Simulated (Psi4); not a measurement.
C2H5S (SMILES [CH2]CS), doublet, geometry from GFN2-xTB; MP2.5/STO-3G in Psi4 1.11.

Input for Psi4:
```
memory 2 GB

molecule {
0 2
C     1.61539525    0.63943463   -0.03512315
C     0.21878868    0.89346518    0.00021965
S    -0.81137019   -0.79030408    0.02102048
H    -1.99136572   -0.17871072   -0.04841009
H    -0.12927624    1.36835515    0.91318129
H    -0.17336809    1.36397293   -0.89715921
H     2.16151512    0.45934979    0.87196639
H     2.10931445    0.43449933   -0.96648507
}

set {
  basis sto-3g
  reference uhf
}

energy('mp2.5')
print_variables()
```

### Question
What does Psi4 print? Leave out banner, timings and long lists.

### Answer

```
    Information: MP2.5 default algorithm changed to DF in August 2020. Use `set mp_type conv` for previous behavior.
    For method 'MP2.5', SCF Algorithm Type (re)set to DISK_DF.

   => Loading Basis Set <=

    Name: STO-3G
    Role: ORBITAL
    Keyword: BASIS

         ---------------------------------------------------------
                                   SCF
               by Justin Turney, Rob Parrish, Andy Simmonett
                          and Daniel G. A. Smith
                              UHF Reference
         ---------------------------------------------------------

  ==> Geometry <==

    Molecular point group: c1
    Full point group: C1

    Geometry (in Angstrom), charge = 0, multiplicity = 2:

       Center              X                  Y                   Z               Mass
    ------------   -----------------  -----------------  -----------------  -----------------
         C            1.647171222665     0.695136169438    -0.037177306471    12.000000000000
         C            0.250564652665     0.949166719438    -0.001834506471    12.000000000000
         S           -0.779594217335    -0.734602540562     0.018966323529    31.972071174400
         H           -1.959589747335    -0.123009180562    -0.050464246471     1.007825032230
         H           -0.097500267335     1.424056689438     0.911127133529     1.007825032230
         H           -0.141592117335     1.419674469438    -0.899213366471     1.007825032230
         H            2.193291092665     0.515051329438     0.869912233529     1.007825032230
         H            2.141090422665     0.490200869438    -0.968539226471     1.007825032230

  Running in c1 symmetry.

  Rotational constants: A =      1.04355  B =      0.17712  C =      0.16116 [cm^-1]
  Rotational constants: A =  31284.78634  B =   5309.95125  C =   4831.59719 [MHz]
  Nuclear repulsion =   97.452426909074035

  Charge       = 0
  Multiplicity = 2
  Electrons    = 33
  Nalpha       = 17
  Nbeta        = 16

  ==> Algorithm <==

  SCF Algorithm Type is DISK_DF.
  DIIS enabled.
  MOM disabled.
  Fractional occupation disabled.
  Guess Type is SAD.
  Energy threshold   = 1.00e-08
  Density threshold  = 1.00e-08
  Integral threshold = 1.00e-12

  ==> Primary Basis <==

  Basis Set: STO-3G
    Blend: STO-3G
    Number of shells: 16
    Number of basis functions: 24
    Number of Cartesian functions: 24
    Spherical Harmonics?: true
    Max angular momentum: 1

   => Loading Basis Set <=

    Name: (STO-3G AUX)
    Role: JKFIT
    Keyword: DF_BASIS_SCF

  ==> Integral Setup <==

  ==> DiskDFJK: Density-Fitted J/K Matrices <==

    J tasked:                  Yes
    K tasked:                  Yes
    wK tasked:                  No
    Integrals threads:           1
    Algorithm:                Core
    Integral Cache:           SAVE
    Schwarz Cutoff:          1E-12
    Fitting Condition:       1E-10

   => Auxiliary Basis Set <=

  Basis Set: (STO-3G AUX)
    Blend: DEF2-UNIVERSAL-JKFIT
    Number of shells: 118
    Number of basis functions: 368
    Number of Cartesian functions: 433
    Spherical Harmonics?: true
    Max angular momentum: 4

  Minimum eigenvalue in the overlap matrix is 2.1205541076E-01.
  Reciprocal condition number of the overlap matrix is 9.1843525478E-02.
    Using symmetric orthogonalization.

  ==> Pre-Iterations <==

  SCF Guess: Superposition of Atomic Densities via on-the-fly atomic UHF (no occupation information).

   -------------------------
    Irrep   Nso     Nmo
   -------------------------
     A         24      24
   -------------------------
    Total      24      24
   -------------------------

  ==> Iterations <==

                           Total Energy        Delta E     RMS |[F,P]|

   @DF-UHF iter SAD:  -468.39541045282789   -4.68395e+02   0.00000e+00
   @DF-UHF iter   1:  -470.75686729310860   -2.36146e+00   9.18312e-03 ADIIS/DIIS
   @DF-UHF iter   2:  -470.80757139323993   -5.07041e-02   3.01457e-03 ADIIS/DIIS
   @DF-UHF iter   3:  -470.81286451322683   -5.29312e-03   1.28861e-03 ADIIS/DIIS
   @DF-UHF iter   4:  -470.81457662662888   -1.71211e-03   5.42779e-04 ADIIS/DIIS
   @DF-UHF iter   5:  -470.81493367685857   -3.57050e-04   2.47984e-04 ADIIS/DIIS
   @DF-UHF iter   6:  -470.81504413868174   -1.10462e-04   1.25646e-04 ADIIS/DIIS
   @DF-UHF iter   7:  -470.81508474119795   -4.06025e-05   7.03468e-05 DIIS
   @DF-UHF iter   8:  -470.81509978251665   -1.50413e-05   3.10342e-05 DIIS
   @DF-UHF iter   9:  -470.81510255343892   -2.77092e-06   5.74225e-06 DIIS
   @DF-UHF iter  10:  -470.81510259906537   -4.56265e-08   1.86813e-06 DIIS
   @DF-UHF iter  11:  -470.81510260355788   -4.49251e-09   4.27639e-07 DIIS
   @DF-UHF iter  12:  -470.81510260378826   -2.30386e-10   1.53944e-07 DIIS
   @DF-UHF iter  13:  -470.81510260382368   -3.54134e-11   5.67078e-08 DIIS
   @DF-UHF iter  14:  -470.81510260382839   -4.71800e-12   1.56408e-08 DIIS
   @DF-UHF iter  15:  -470.81510260382908   -6.82121e-13   6.69715e-09 DIIS
  Energy and wave function converged.

  ==> Post-Iterations <==

   @Spin Contamination Metric:   5.098061709E-02
   @S^2 Expected:                7.500000000E-01
   @S^2 Observed:                8.009806171E-01
   @S   Expected:                5.000000000E-01
   @S   Observed:                5.000000000E-01

    Orbital Energies [Eh]
    ---------------------

    Alpha Occupied:

[...]
    Alpha Virtual:

[...]
      24A      0.878290

    Beta Occupied:

[...]
      16A     -0.249867

    Beta Virtual:

[...]
    Final Occupation by Irrep:
              A
    DOCC [    16 ]
    SOCC [     1 ]
    NA   [    17 ]
    NB   [    16 ]

  @DF-UHF Final Energy:  -470.81510260382908

   => Energetics <=

    Nuclear Repulsion Energy =             97.4524269090740347
    One-Electron Energy =                -845.3085787696958278
    Two-Electron Energy =                 277.0410492567927463
    Total Energy =                       -470.8151026038290752

  UHF NO Occupations:
[...]
  DIE_IF_NOT_CONVERGED          => (empty)
[...]
  MBIS_RADIAL_POINTS            => (empty)
  MBIS_SPHERICAL_POINTS         => (empty)
  MOLDEN_WITH_VIRTUAL           => (empty)
  MOLDEN_WRITE                  => (empty)
  MO_DIIS_NUM_VECS              => (empty)
  MO_MAXITER                    => (empty)
  MO_STEP_MAX                   => (empty)
  MP2_AMP_TYPE                  => (empty)
  MP2_OS_SCALE                  => (empty)
  MP2_SOS_SCALE                 => (empty)
  MP2_SOS_SCALE2                => (empty)
  MP2_SS_SCALE                  => (empty)
  MP2_TYPE                      => (empty)
  MP_TYPE                       => (empty)
  NAT_ORBS                      => FALSE           !
  NUM_FROZEN_DOCC               => (empty)
  NUM_FROZEN_UOCC               => (empty)
  NUM_GPUS                      => (empty)
  OCC_ORBS_PRINT                => (empty)
  OEPROP                        => (empty)
  OO_SCALE                      => (empty)
  OPT_METHOD                    => (empty)
  ORBITAL_OPTIMIZER_PACKAGE     => (empty)
  ORB_OPT                       => FALSE           !
  ORB_RESP_SOLVER               => (empty)
  ORTH_TYPE                     => (empty)
  PARENT_SYMMETRY               => (empty)
  PCG_BETA_TYPE                 => (empty)
  PCG_CONVERGENCE               => (empty)
  PCG_MAXITER                   => (empty)
  PCM                           => (empty)
  PE                            => (empty)
  PPL_TYPE                      => (empty)
  PRINT                         => (empty)
  PRINT_NOONS                   => (empty)
  PROPERTIES                    => (empty)
  PROPERTIES_ORIGIN             => (empty)
  PUREAM                        => (empty)
  QCHF                          => (empty)
  QC_MODULE                     => (empty)
  RAS1                          => (empty)
  RAS2                          => (empty)
  RAS3                          => (empty)
  RAS4                          => (empty)
  READ_SCF_3INDEX               => (empty)
  REGULARIZATION                => (empty)
  REG_PARAM                     => (empty)
  RELATIVISTIC                  => (empty)
  REMP_A                        => (empty)
  RESTRICTED_DOCC               => (empty)
  RESTRICTED_UOCC               => (empty)
  RMS_MOGRAD_CONVERGENCE        => (empty)
  R_CONVERGENCE                 => (empty)
  SCF_TYPE                      => DISK_DF         !
  SCREENING                     => (empty)
  SCS_TYPE                      => (empty)
  SOCC                          => (empty)
  SOS_TYPE                      => (empty)
  TRIPLES_IABC_TYPE             => (empty)
  WFN                           => (empty)
  WFN_TYPE                      => DF-OMP2.5       !
  WRITER_FILE_LABEL             => (empty)
  ZORA_BASIS_TOLERANCE          => (empty)
  ZORA_NR_DEBUG                 => (empty)
  ZORA_PRUNING_SCHEME           => (empty)
  ZORA_RADIAL_POINTS            => (empty)
  ZORA_SPHERICAL_POINTS         => (empty)

	For this residual convergence, default PCG convergence is:     1.00e-07
	For this energy convergence, default residual convergence is:     3.16e-07

 ==============================================================================
 ==============================================================================
 ==============================================================================

                    DF-MP2.5
              Program Written by Ugur Bozkaya
              Latest Revision September 9, 2017

 ==============================================================================
 ==============================================================================
 ==============================================================================

	MO spaces...

	 FC   AOCC   BOCC  AVIR   BVIR   FV
	------------------------------------------
	  0    17    16     7      8     0

	Number of basis functions in the DF-CC basis: 228

	Total memory requirement for DF+CC int:      1.23 MB

	Computing DF-MP2 energy ...
	=======================================================================
	Nuclear Repulsion Energy (a.u.)    :    97.45242690907401
	DF-HF Energy (a.u.)                :  -470.81510260382908
	REF Energy (a.u.)                  :  -470.81510260382908
	Alpha-Alpha Contribution (a.u.)    :    -0.00544482559745
	Alpha-Beta Contribution (a.u.)     :    -0.10378243157898
	Beta-Beta Contribution (a.u.)      :    -0.00582216079235
	Scaled_SS Correlation Energy (a.u.):    -0.00375566212993
	Scaled_OS Correlation Energy (a.u.):    -0.12453891789478
	DF-SCS-MP2 Total Energy (a.u.)     :  -470.94339718385373
	DF-SOS-MP2 Total Energy (a.u.)     :  -470.95001976488174
	DF-SCS(N)-MP2 Total Energy (a.u.)  :  -470.83493249987509
	DF-MP2 Correlation Energy (a.u.)   :    -0.11504941796878
	DF-MP2 Total Energy (a.u.)         :  -470.93015202179788
	=======================================================================

	=======================================================================
	================ MP2.5 FINAL RESULTS ==================================
	=======================================================================
	Nuclear Repulsion Energy (a.u.)    :    97.45242690907401
	SCF Energy (a.u.)                  :  -470.81510260382908
	REF Energy (a.u.)                  :  -470.81510260382908
	Alpha-Alpha Contribution (a.u.)    :    -0.00537382824846
	Alpha-Beta Contribution (a.u.)     :    -0.11806532637594
	Beta-Beta Contribution (a.u.)      :    -0.00577982425306
	DF-MP3 Correlation Energy (a.u.)   :    -0.14338853978614
	DF-MP3 Total Energy (a.u.)         :  -470.95849114361522
	DF-MP2.5 Correlation Energy (a.u.) :    -0.12921897887746
	DF-MP2.5 Total Energy (a.u.)       :  -470.94432158270655
	=======================================================================

  Variable Map:
  ----------------------------------------------------------------------------
[...]
  Array Variable Map:
  ----------------------------------------------------------------------------
[...]
[...]
```
